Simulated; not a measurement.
Start from `CC[BH][GeH3]` and change one atom or group to get `CCBS`.

PBE0-D4/def2-TZVP geometries, multiplicity 1. Each molecule was computed in one conformer, which needn't be the lowest.

Scalar relativity is left out up to krypton.

| property | `CC[BH][GeH3]` |
| --- | --- |
| HOMO energy (B3LYP/def2-TZVPP) / eV | -7.60 |
| HOMO–LUMO gap (PBE/def2-TZVPP) / eV | 3.86 |
| HOMO energy (PBE0/def2-TZVPP) / eV | -7.78 |
| size of the dipole moment (B3LYP/def2-TZVPP) / D | 1.42 |
| LUMO energy (B3LYP/def2-TZVPP) / eV | -1.99 |
| HOMO energy (PBE/def2-TZVPP) / eV | -6.61 |

Question: Give the same properties after the change, and the shifts. (Best estimate.)

Answer: Computed: 
```json
{"property": "HOMO energy (B3LYP/def2-TZVPP) / eV", "`CCBS`": "-7.84", "shift": "-0.24"}
{"property": "HOMO–LUMO gap (PBE/def2-TZVPP) / eV", "`CCBS`": "5.17", "shift": "1.31"}
{"property": "HOMO energy (PBE0/def2-TZVPP) / eV", "`CCBS`": "-8.09", "shift": "-0.31"}
{"property": "size of the dipole moment (B3LYP/def2-TZVPP) / D", "`CCBS`": "1.29", "shift": "-0.13"}
{"property": "LUMO energy (B3LYP/def2-TZVPP) / eV", "`CCBS`": "-1.01", "shift": "0.98"}
{"property": "HOMO energy (PBE/def2-TZVPP) / eV", "`CCBS`": "-6.93", "shift": "-0.32"}
```

With PBE0 the HOMO falls by 0.31 eV and the LUMO rises by 0.97 eV, so the gap widens by about 1.28 eV. PBE moves the HOMO by -0.32 eV and ωB97M-V by -0.36 eV. Dipoles are sizes alone; their direction can turn.

B3LYP here is the variant with VWN-RPA as its local correlation; programs differ in this.

Positive LUMOs are unbound, so they and the gaps depend on the basis.

Wall-clock times of runs on species here (11 to 13 atoms): PBE0-D4/def2-TZVPP single point (2 runs), 3.5 to 4.3 s each on 2 to 4 threads; B97M-V/def2-TZVPP single point, 11 s on 2 threads; wB97M-V/def2-TZVPP single point (2 runs), 13 to 14 s each on 2 to 4 threads; PBE0-D4/def2-TZVP relaxation (2 runs), 28 to 34 s each on 2 to 4 threads; PBE0-D4/def2-TZVP vibrational analysis, 4.3 min on 2 threads. The processor was Arm Neoverse V1 (where recorded). Some hosts were shared, so the times are rough. The program was a development build.
